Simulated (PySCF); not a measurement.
Species: C₃H₁₁ClSi₂.
Bonds: C1–C2, C2–C3, C2–Si4, Si4–Si5, Si5–Cl6. Hydrogens: H7, H8, H9 on C1; H10 on C2; H11, H12, H13 on C3; H14, H15 on Si4; H16, H17 on Si5.

Level of theory: PySCF 2.14.0, PBE0-D3(BJ)/def2-SVP geometry optimisation, gas phase.

Q: Give the optimised bond lengths and angles.

A: 
| bond | length (Å) | order |
| --- | --- | --- |
| C1–C2, C2–C3 | 1.529 | single |
| C2–Si4 | 1.901 | single |
| Si4–Si5 | 2.343 | single |
| Si5–Cl6 | 2.081 | single |
| C1–H7 and 5 like bonds | 1.102 | single |
| C2–H10 | 1.106 | single |
| Si4–H14, Si4–H15 | 1.498 | single |
| Si5–H16, Si5–H17 | 1.494 | single |

Bonds in one row agree within 0.01 Å and their mean is given. Orders are formal, as drawn. A selection of angles:
| angle | degrees |
| --- | --- |
| C2–C1–H7 | 111.0 |
| H7–C1–H8 | 107.3 |
| C1–C2–C3 | 111.9 |
| C1–C2–Si4 | 111.2 |
| C1–C2–H10 | 108.5 |
| C3–C2–H10 | 108.4 |
| Si4–C2–H10 | 105.8 |
| C2–Si4–Si5 | 111.7 |
| C2–Si4–H14 | 110.9 |
| C2–Si4–H15 | 110.0 |
| Si5–Si4–H14 | 107.8 |
| H14–Si4–H15 | 108.3 |
| Si4–Si5–Cl6 | 107.8 |
| Si4–Si5–H16 | 112.1 |
| Si4–Si5–H17 | 112.9 |
| Cl6–Si5–H16 | 108.1 |
| H16–Si5–H17 | 108.1 |

Dihedral angles: C1–C2–Si4–Si5 -59° (synclinal); C2–Si4–Si5–Cl6 179° (antiperiplanar). The mirror-image conformer, all signs reversed, is as good.

Si5 (chlorine-bound silicon) is tetrahedral (angles from 107.7° to 112.9°). Of the pairs four or more bonds apart, Si5···H8 is among the closest relative to their van der Waals radii: 3.27 Å, 99 % of the sum of Bondi's values. Si4 (SiH2 silicon) is tetrahedral (angles from 107.8° to 111.7°).

Point group: C1 (no symmetry element, even within 0.4 Å). Stationary, but not proved a minimum. The numbers are those of one conformer.

Time: 41 s wall. Hardware: an Arm Neoverse V2 with one thread, no GPU, on a shared host. That covers the optimisation of the geometry.
